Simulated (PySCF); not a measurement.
C4H11N. Atoms are numbered in the order given.

```xyz
16

C      2.3031    -0.6279     0.0540
C      1.0074     0.0975     0.3940
N      0.0222    -0.0660    -0.6622
C     -1.2384     0.6315    -0.4505
C     -2.1335    -0.0670     0.5710
H      2.1101    -1.6970    -0.1241
H      2.7626    -0.2123    -0.8594
H      3.0385    -0.5325     0.8679
H      1.2245     1.1700     0.6127
H      0.5944    -0.3190     1.3284
H      0.4309     0.2311    -1.5470
H     -1.0885     1.6911    -0.1365
H     -1.7656     0.6680    -1.4183
H     -1.6813    -0.0733     1.5754
H     -2.3067    -1.1127     0.2727
H     -3.1060     0.4441     0.6518
```
Charge 0, spin multiplicity 1.

Geometry optimised at B3LYP-D3(BJ)/def2-SVP. The values are those of a single conformer.

These are r2SCAN/def2-TZVP in PySCF values and carry that method's errors.

Atomic charges (e):

```tsv
atom	IAO	meta-Löwdin
C1	-0.42	-0.34
C2	___	-0.09
N3	-0.42	-0.37
C4	___	-0.09
C5	-0.43	-0.34
H6	___	0.12
H7	___	0.10
H8	___	0.12
H9	___	0.07
H10	___	0.10
H11	0.24	0.21
H12	___	0.07
H13	___	0.11
H14	___	0.11
H15	___	0.12
H16	___	0.11
```

### Question
What belongs in the gaps? (The exact figures need the calculation; the answer reports its results.)

### Answer

- C2, IAO: -0.13
- C4, IAO: -0.14
- H6, IAO: 0.15
- H7, IAO: 0.13
- H8, IAO: 0.14
- H9, IAO: 0.09
- H10, IAO: 0.13
- H12, IAO: 0.10
- H13, IAO: 0.14
- H14, IAO: 0.14
- H15, IAO: 0.15
- H16, IAO: 0.14

### Question
Give the Mayer and Wiberg (Löwdin basis) orders of the bonds. (Estimate from the structure and the level; the computed values follow.)

### Answer

| bond | Mayer | Wiberg |
|---|---|---|
| C1–C2 | 0.98 | 1.31 |
| C2–N3 | 0.99 | 1.36 |
| N3–C4 | 0.99 | 1.37 |
| C4–C5 | 0.98 | 1.31 |
| C1–H6 | 0.97 | 0.91 |
| C1–H7 | 0.97 | 0.91 |
| C1–H8 | 0.98 | 0.91 |
| C2–H9 | 0.95 | 0.86 |
| C2–H10 | 0.96 | 0.86 |
| N3–H11 | 0.93 | 0.88 |
| C4–H12 | 0.96 | 0.86 |
| C4–H13 | 0.96 | 0.86 |
| C5–H14 | 0.98 | 0.91 |
| C5–H15 | 0.97 | 0.91 |
| C5–H16 | 0.97 | 0.91 |
